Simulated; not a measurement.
Reactions of C2H6FMoNO2 (`C[N](C)[Mo](=[O])(=[O])[F]`).

Computed with an electronic-structure code on PBE0-D4/def2-TZVP structures; ΔE is electronic, products minus reactants. CCSD(T)/CBS adds triple-zeta CCSD(T) − MP2 to the extrapolated MP2 energy (def2 sets, frozen cores). This one scheme is used for every species. DFT in def2-TZVPP. def2 core potentials past Kr. For Mo outer-core shells are correlated without core-valence functions, which leaves a few kJ/mol of doubt a bond. Each species was taken in one conformer, which may not be the lowest.

```tsv
reaction	CCSD(T)/def2-SVP (eV)	B97M-V (eV)	CCSD(T)/CBS(def2) (eV)
`C[N](C)[Mo](=[O])(=[O])[F]` + H–F → `[O]=[Mo](=[O])([F])[F]` + dimethylamine	-0.11	-0.37	-0.05
`C[N](C)[Mo](=[O])(=[O])[F]` + CH₃OH → `C[O][Mo](=[O])(=[O])[F]` + dimethylamine	-0.09	-0.21	-0.05
`C[N](C)[Mo](=[O])(=[O])[F]` + CH₄ → `[CH3][Mo](=[O])(=[O])[F]` + dimethylamine	1.32	1.18	1.14
`C[N](C)[Mo](=[O])(=[O])[F]` + HCl → `[O]=[Mo](=[O])([F])[Cl]` + dimethylamine	-0.08	-0.34	-0.20
`C[N](C)[Mo](=[O])(=[O])[F]` + NH₃ → `[NH2][Mo](=[O])(=[O])[F]` + dimethylamine	0.33	0.24	0.32
`C[N](C)[Mo](=[O])(=[O])[F]` + H₂O → `[O]=[Mo](=[O])([OH])[F]` + dimethylamine	0.11	-0.07	0.14
```

Largest T1 diagnostic: 0.025, for `[O]=[Mo](=[O])([OH])[F]`.

Wall times of runs on species here: PBE0-D4/def2-TZVP vibrational analysis (14 runs), 0.8 s to 2.7 min each. They ran on 2 to 4 threads of various AMD EPYC and Arm Neoverse processors (where recorded), plus one NVIDIA H100 GPU for one of the runs. Some shared hosts and GPUs; development build.
